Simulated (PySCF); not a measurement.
**Molecular orbitals of AtBr**

ωB97X at R = 2.597 Å; PySCF, scalar-relativistic core potentials, basis sets At cc-pVDZ-PP with ECP60, Br cc-pVDZ-PP with ECP10. State: ¹Σ⁺ (singlet), closed shell. Only the outer orbitals are listed, counted within each symmetry, core potentials removing the inner ones.

| orbital | occ. | ε (eV) | on At (%) | main shells (%) |
| --- | --- | --- | --- | --- |
| 7σ | 2 | -26.05 | 41 | 58 Br s, 38 At s |
| 8σ | 2 | -23.57 | 60 | 59 At s, 39 Br s |
| 9σ | 2 | -12.89 | 41 | 57 Br p, 38 At p |
| 5π | 2 | -11.67 | 28 | 72 Br p, 28 At p |
| 5π | 2 | -11.67 | 28 | 72 Br p, 28 At p |
| 6π | 2 | -9.56 | 72 | 72 At p, 28 Br p |
| 6π | 2 | -9.56 | 72 | 72 At p, 28 Br p |
| 10σ | 0 | -1.83 | 63 | 60 At p, 37 Br p |
| 11σ | 0 | 9.92 | 95 | 78 At s, 13 At p |
| 12σ | 0 | 10.30 | 85 | 51 At p, 31 At d, 15 Br d |

**Question.** Which are the highest filled and the lowest empty level, where do they sit, and how wide is the gap?

**Answer.** Highest filled 6π at -9.56 eV (in %: 72 At p, 28 Br p); lowest empty 10σ at -1.83 eV (in %: 60 At p, 37 Br p); the gap at ωB97X is 7.73 eV.

```
bond order (Mayer)                               : 1.00
⟨S²⟩                                             : 0.000
charge on At (Mulliken, basis-dependent)         : 0.16
charge on At (Löwdin, basis-dependent)           : 0.16
dipole moment (positive dipole means At(−)Br(+)) : -1.70 D
```

Spin–orbit coupling is left out, which matters for elements this heavy, above all for dissociation energies.
